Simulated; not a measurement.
Geometry optimisation of C₁₃H₁₃S, that is methyldiphenylsulfonium with one electron more.

```yaml
crystal:
  periodic: [false, false, false]
  atoms:
    - {symbol: C, position_ang: [-0.319926, -2.534277, -0.759826]}
    - {symbol: S, position_ang: [0.212801, -0.881912, -1.228062]}
    - {symbol: C, position_ang: [-1.200586, 0.132414, -0.843579]}
    - {symbol: C, position_ang: [-1.530215, 0.467665, 0.470241]}
    - {symbol: C, position_ang: [-2.661276, 1.247353, 0.687745]}
    - {symbol: C, position_ang: [-3.437473, 1.677629, -0.390736]}
    - {symbol: C, position_ang: [-3.086348, 1.340427, -1.696564]}
    - {symbol: C, position_ang: [-1.953789, 0.564825, -1.935903]}
    - {symbol: C, position_ang: [1.459792, -0.435312, -0.042621]}
    - {symbol: C, position_ang: [2.287722, 0.621034, -0.430830]}
    - {symbol: C, position_ang: [3.280340, 1.049705, 0.444760]}
    - {symbol: C, position_ang: [3.446447, 0.416964, 1.676796]}
    - {symbol: C, position_ang: [2.621325, -0.646476, 2.042030]}
    - {symbol: C, position_ang: [1.614509, -1.082951, 1.183881]}
    - {symbol: H, position_ang: [-0.739820, -2.537607, 0.253457]}
    - {symbol: H, position_ang: [0.547594, -3.202747, -0.847611]}
    - {symbol: H, position_ang: [-1.089071, -2.819020, -1.490022]}
    - {symbol: H, position_ang: [-0.909677, 0.145409, 1.309338]}
    - {symbol: H, position_ang: [-2.936043, 1.525835, 1.707189]}
    - {symbol: H, position_ang: [-4.321640, 2.292586, -0.209149]}
    - {symbol: H, position_ang: [-3.690483, 1.687469, -2.537252]}
    - {symbol: H, position_ang: [-1.662659, 0.305714, -2.956887]}
    - {symbol: H, position_ang: [2.161710, 1.103252, -1.403361]}
    - {symbol: H, position_ang: [3.933687, 1.875505, 0.156266]}
    - {symbol: H, position_ang: [4.232887, 0.751140, 2.356927]}
    - {symbol: H, position_ang: [2.760663, -1.145951, 3.002898]}
    - {symbol: H, position_ang: [0.979539, -1.918664, 1.480865]}
basis:
  gaussian: {orbitals: def2-SVP}
magnetization: {spin_polarized: true, initial_magnetization: 1}
hamiltonian: {xc: pbe0, dispersion: d4}
scf: {lower_state_search: "off"}
output: {orbitals: {seedname: orbitals}}
relax: {f_tol: 0.03, max_steps: 70}
```

```sh
$ dft run in.yaml --threads 4 --pin off --events-out ev --progress --plain --max-ram 6963MiB
```

Output, abridged:

```
Functional definition: PBE0
mean field -24491.89602727 eV, -900.0605777987 hartree, gradient 5.7e-6 eV, S^2 0.765507; 0 other end points of the search recorded, 0 dependent functions left out
relax step   1: F+E_penalty+E_count = -24492.75176705 eV  Δ(F+E_penalty+E_count) = +0.000e0 eV  max|allowed force component| = 2.002e0 eV/Å  Δτ_max = 0.0000 Å  (29 SCF iters, accepted)
mean field -24492.14745693 eV, -900.0698176682 hartree, gradient 1.9e-6 eV, S^2 0.767223; 0 other end points of the search recorded, 0 dependent functions left out
relax step   2: F+E_penalty+E_count = -24492.99552051 eV  Δ(F+E_penalty+E_count) = -2.438e-1 eV  max|allowed force component| = 5.226e-1 eV/Å  Δτ_max = 0.1652 Å  (29 SCF iters, accepted)
mean field -24492.20686553 eV, -900.0720008940 hartree, gradient 2.8e-6 eV, S^2 0.767972; 0 other end points of the search recorded, 0 dependent functions left out
relax step   3: F+E_penalty+E_count = -24493.04803732 eV  Δ(F+E_penalty+E_count) = -5.252e-2 eV  max|allowed force component| = 4.291e-1 eV/Å  Δτ_max = 0.1929 Å  (30 SCF iters, accepted)
mean field -24492.23239146 eV, -900.0729389547 hartree, gradient 4.3e-6 eV, S^2 0.767808; 0 other end points of the search recorded, 0 dependent functions left out
relax step   4: F+E_penalty+E_count = -24493.06911294 eV  Δ(F+E_penalty+E_count) = -2.108e-2 eV  max|allowed force component| = 3.297e-1 eV/Å  Δτ_max = 0.2000 Å  (26 SCF iters, accepted)
mean field -24492.25679362 eV, -900.0738357178 hartree, gradient 7.6e-6 eV, S^2 0.767854; 0 other end points of the search recorded, 0 dependent functions left out
relax step   5: F+E_penalty+E_count = -24493.09137243 eV  Δ(F+E_penalty+E_count) = -2.226e-2 eV  max|allowed force component| = 2.578e-1 eV/Å  Δτ_max = 0.1950 Å  (25 SCF iters, accepted)
mean field -24492.27088962 eV, -900.0743537360 hartree, gradient 3.8e-6 eV, S^2 0.767954; 0 other end points of the search recorded, 0 dependent functions left out
relax step   6: F+E_penalty+E_count = -24493.10379385 eV  Δ(F+E_penalty+E_count) = -1.242e-2 eV  max|allowed force component| = 2.424e-1 eV/Å  Δτ_max = 0.1646 Å  (23 SCF iters, accepted)
mean field -24492.28099642 eV, -900.0747251541 hartree, gradient 2.3e-6 eV, S^2 0.767944; 0 other end points of the search recorded, 0 dependent functions left out
relax step   7: F+E_penalty+E_count = -24493.11523114 eV  Δ(F+E_penalty+E_count) = -1.144e-2 eV  max|allowed force component| = 1.644e-1 eV/Å  Δτ_max = 0.0940 Å  (26 SCF iters, accepted)
mean field -24492.29197985 eV, -900.0751287876 hartree, gradient 4.7e-6 eV, S^2 0.767740; 0 other end points of the search recorded, 0 dependent functions left out
relax step   8: F+E_penalty+E_count = -24493.12749526 eV  Δ(F+E_penalty+E_count) = -1.226e-2 eV  max|allowed force component| = 1.094e-1 eV/Å  Δτ_max = 0.1560 Å  (26 SCF iters, accepted)
mean field -24492.29643610 eV, -900.0752925519 hartree, gradient 6.7e-6 eV, S^2 0.767972; 0 other end points of the search recorded, 0 dependent functions left out
relax step   9: F+E_penalty+E_count = -24493.13374959 eV  Δ(F+E_penalty+E_count) = -6.254e-3 eV  max|allowed force component| = 9.050e-2 eV/Å  Δτ_max = 0.1538 Å  (26 SCF iters, accepted)
mean field -24492.29825721 eV, -900.0753594763 hartree, gradient 2.9e-6 eV, S^2 0.768058; 0 other end points of the search recorded, 0 dependent functions left out
relax step  10: F+E_penalty+E_count = -24493.13640404 eV  Δ(F+E_penalty+E_count) = -2.654e-3 eV  max|allowed force component| = 6.955e-2 eV/Å  Δτ_max = 0.0945 Å  (25 SCF iters, accepted)
mean field -24492.29990162 eV, -900.0754199076 hartree, gradient 2.2e-6 eV, S^2 0.767914; 0 other end points of the search recorded, 0 dependent functions left out
relax step  11: F+E_penalty+E_count = -24493.13819202 eV  Δ(F+E_penalty+E_count) = -1.788e-3 eV  max|allowed force component| = 4.763e-2 eV/Å  Δτ_max = 0.0585 Å  (24 SCF iters, accepted)
mean field -24492.30007239 eV, -900.0754261831 hartree, gradient 2.2e-6 eV, S^2 0.767857; 0 other end points of the search recorded, 0 dependent functions left out
relax step  12: F+E_penalty+E_count = -24493.13901088 eV  Δ(F+E_penalty+E_count) = -8.189e-4 eV  max|allowed force component| = 3.243e-2 eV/Å  Δτ_max = 0.0497 Å  (25 SCF iters, accepted)
mean field -24492.30062932 eV, -900.0754466500 hartree, gradient 2.8e-6 eV, S^2 0.767911; 0 other end points of the search recorded, 0 dependent functions left out
relax step  13: F+E_penalty+E_count = -24493.13930246 eV  Δ(F+E_penalty+E_count) = -2.916e-4 eV  max|allowed force component| = 1.718e-2 eV/Å  Δτ_max = 0.0371 Å  (24 SCF iters, accepted)
Total energy: -24493.13934341 eV, -900.1062688242 hartree
Atom 0 at    -0.241497    -2.626530    -0.649968 Å, force     0.003055     0.006360     0.002703 eV/Å
Atom 1 at     0.159404    -0.950446    -1.214883 Å, force    -0.002819    -0.000805     0.010029 eV/Å
Atom 2 at    -1.395266    -0.122262    -0.885724 Å, force     0.004083     0.013445     0.003342 eV/Å
Atom 3 at    -2.048481    -0.195269     0.363979 Å, force    -0.006806     0.001009    -0.011389 eV/Å
Atom 4 at    -3.034817     0.731944     0.681558 Å, force     0.005168     0.005153    -0.013635 eV/Å
Atom 5 at    -3.386852     1.742287    -0.216182 Å, force     0.008485    -0.017008    -0.012712 eV/Å
Atom 6 at    -2.726569     1.823050    -1.452175 Å, force     0.001539    -0.003604     0.017180 eV/Å
Atom 7 at    -1.728536     0.920024    -1.777962 Å, force    -0.004971    -0.013152     0.002533 eV/Å
Atom 8 at     1.548184    -0.574784    -0.148015 Å, force    -0.003236    -0.000599    -0.000124 eV/Å
Atom 9 at     2.522972     0.283746    -0.701643 Å, force    -0.004644    -0.006604     0.002316 eV/Å
Atom 10 at     3.464551     0.886093     0.115632 Å, force    -0.004854    -0.004461     0.014102 eV/Å
Atom 11 at     3.436900     0.685038     1.504569 Å, force    -0.002755     0.000384    -0.007905 eV/Å
Atom 12 at     2.453042    -0.137600     2.057227 Å, force     0.004334     0.000622    -0.003091 eV/Å
Atom 13 at     1.510040    -0.765072     1.250750 Å, force     0.003250     0.001633    -0.012719 eV/Å
Atom 14 at    -0.524631    -2.648580     0.409944 Å, force     0.001408     0.000891    -0.003250 eV/Å
Atom 15 at     0.653571    -3.240479    -0.814344 Å, force    -0.004607     0.002570    -0.000262 eV/Å
Atom 16 at    -1.076200    -2.979502    -1.269365 Å, force     0.004940     0.004966     0.001469 eV/Å
Atom 17 at    -1.805635    -0.984498     1.078653 Å, force     0.006253    -0.008926     0.006019 eV/Å
Atom 18 at    -3.544603     0.658670     1.645668 Å, force    -0.005146     0.004448     0.013469 eV/Å
Atom 19 at    -4.164229     2.464033     0.042177 Å, force    -0.000944    -0.001094     0.000597 eV/Å
Atom 20 at    -3.001635     2.601173    -2.168584 Å, force    -0.000979     0.010760    -0.002798 eV/Å
Atom 21 at    -1.201108     0.998158    -2.733211 Å, force     0.001035     0.001735    -0.006585 eV/Å
Atom 22 at     2.534492     0.458106    -1.781742 Å, force    -0.001205    -0.000712    -0.000298 eV/Å
Atom 23 at     4.235994     1.520033    -0.329170 Å, force     0.001719    -0.000068    -0.000022 eV/Å
Atom 24 at     4.173538     1.171502     2.146974 Å, force     0.001032     0.000449     0.000240 eV/Å
Atom 25 at     2.424229    -0.300830     3.138023 Å, force     0.000705     0.001787     0.000638 eV/Å
Atom 26 at     0.763150    -1.417996     1.707802 Å, force    -0.004037     0.000822     0.000152 eV/Å
Dipole moment:    -0.050340    -0.329748    -0.001703 e Å
Checks for a lower state left out: stability, starts, cluster_reference, orbital_swaps, neighbouring_geometries, increment
```

Hardware: 4 threads of Intel Xeon on a shared host. Wall time 7.7 min, peak host memory 1.5 GiB.
